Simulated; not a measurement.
The selenium ion Se3+, configuration [Ar] 3d10 4s2 4p(up 1, down 0).

Calculated with a radial shooting solver on a logarithmic mesh with Libxc functionals: scalar-relativistic Kohn-Sham, PBE, spin-polarised, spherical densities, finite nucleus; Fermi nuclear charge, rms radius 4.14 fm.

Energy parts (Ry):
part                        energy
total                  -4855.35503
kinetic                 4954.71647
electron-nucleus      -11623.24349
Hartree                 1986.78350
exchange-correlation    -173.61151

Orbitals (lengths in bohr, moments of r in powers of bohr; <r^-3> diverges for s and p1/2; r(90%) holds 90 % of the orbital's charge):
| orbital | occ. | eigenvalue (Ry) | <r^-3> | r(90%) |
|---|---|---|---|---|
| 1s up | 1 | -921.8356 | - | 0.0788 |
| 1s down | 1 | -921.8302 | - | 0.0788 |
| 2s up | 1 | -120.8253 | - | 0.303 |
| 2s down | 1 | -120.8228 | - | 0.303 |
| 2p up | 3 | -106.6047 | 1227 | 0.279 |
| 2p down | 3 | -106.5998 | 1227 | 0.279 |
| 3s up | 1 | -18.37235 | - | 0.855 |
| 3s down | 1 | -18.36498 | - | 0.855 |
| 3p up | 3 | -13.92299 | 174.2 | 0.901 |
| 3p down | 3 | -13.91441 | 174.3 | 0.901 |
| 3d up | 5 | -6.57749 | 20.04 | 1.04 |
| 3d down | 5 | -6.56510 | 20.10 | 1.04 |
| 4s up | 1 | -3.66923 | - | 2.39 |
| 4s down | 1 | -3.57211 | - | 2.40 |
| 4p up | 1 | -2.72123 | 17.62 | 2.77 |
| 4p down | 0 | -2.62193 | 17.68 | 2.79 |

The highest occupied level is 4p up at -37.024 eV. Summed over all electrons, <r^2> = 18.49 bohr^2, which gives a Langevin (diamagnetic) susceptibility term of -14.6 x 10^-6 cm^3/mol. Spin moment in Bohr magnetons: 1. The electron density at the nucleus is 4.03e+04 e/bohr^3 (large components only). The density falls to 0.001 e/bohr^3 at r = 3.27 bohr. The spin density at the nucleus is -0.6133 e/bohr^3 (1s -0.1366, 2s 0.0505, 3s 0.0011, 4s -0.5283).

The run behind this took 0.22 s of wall time on one thread (processor not recorded).
